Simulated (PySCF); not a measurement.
**Relativistic terms along the 12-electron series**

Hartree-Fock calculated with PySCF 2.14 for the closed shells 1s1/2, 2s1/2, 2p1/2, 2p3/2, 3s1/2, each ion in its own even-tempered s, p basis with a Gaussian nucleus. DC is four-component Dirac-Coulomb; Gaunt and Breit enter at first order (for levels, after relaxing the spinors in their mean field); X2C-1e keeps the bare 1/r₁₂; QED is absent.

```json
{"ion": "Al⁺", "E(DC) (hartree)": "-242.129", "DC − non-relativistic (hartree)": "-0.4545", "X2C-1e − DC (hartree)": "0.01706", "Gaunt (hartree)": "0.04510", "Breit (hartree)": "0.04222"}
{"ion": "K⁷⁺", "E(DC) (hartree)": "-585.536", "DC − non-relativistic (hartree)": "-2.355", "X2C-1e − DC (hartree)": "0.05955", "Gaunt (hartree)": "0.1692", "Breit (hartree)": "0.1563"}
{"ion": "Mn¹³⁺", "E(DC) (hartree)": "-1084.571", "DC − non-relativistic (hartree)": "-7.634", "X2C-1e − DC (hartree)": "0.1444", "Gaunt (hartree)": "0.4264", "Breit (hartree)": "0.3916"}
{"ion": "As²¹⁺", "E(DC) (hartree)": "-1996.686", "DC − non-relativistic (hartree)": "-24.86", "X2C-1e − DC (hartree)": "0.3492", "Gaunt (hartree)": "1.065", "Breit (hartree)": "0.9736"}
{"ion": "Mo³⁰⁺", "E(DC) (hartree)": "-3370.765", "DC − non-relativistic (hartree)": "-69.15", "X2C-1e − DC (hartree)": "0.7475", "Gaunt (hartree)": "2.332", "Breit (hartree)": "2.128"}
{"ion": "Te⁴⁰⁺", "E(DC) (hartree)": "-5351.942", "DC − non-relativistic (hartree)": "-171.7", "X2C-1e − DC (hartree)": "1.469", "Gaunt (hartree)": "4.655", "Breit (hartree)": "4.244"}
{"ion": "Ce⁴⁶⁺", "E(DC) (hartree)": "-6784.378", "DC − non-relativistic (hartree)": "-274.3", "X2C-1e − DC (hartree)": "2.082", "Gaunt (hartree)": "6.633", "Breit (hartree)": "6.046"}
{"ion": "Tb⁵³⁺", "E(DC) (hartree)": "-8702.848", "DC − non-relativistic (hartree)": "-449.2", "X2C-1e − DC (hartree)": "3.013", "Gaunt (hartree)": "9.616", "Breit (hartree)": "8.766"}
{"ion": "W⁶²⁺", "E(DC) (hartree)": "-11593.445", "DC − non-relativistic (hartree)": "-794.1", "X2C-1e − DC (hartree)": "4.642", "Gaunt (hartree)": "14.74", "Breit (hartree)": "13.44"}
{"ion": "Th⁷⁸⁺", "E(DC) (hartree)": "-18100.244", "DC − non-relativistic (hartree)": "-1931", "X2C-1e − DC (hartree)": "9.315", "Gaunt (hartree)": "28.55", "Breit (hartree)": "26.11"}
```

Problem. With what power of Z does each term grow between Z = 19 and Z = 90?

Solution. DC − non-relativistic: 4.31; X2C-1e − DC: 3.25; Gaunt: 3.30; Breit: 3.29. One-electron relativistic terms scale as Z⁴α² at low Z and faster as Zα grows; two-electron ones (picture change, Gaunt, Breit) as Z³α².

Run times: 10 timed runs behind this took 1.8 to 5.1 min of wall time each (median 2.3 min), on one thread of various Arm Neoverse and Intel Xeon processors. The hosts were shared, so the times are rough.
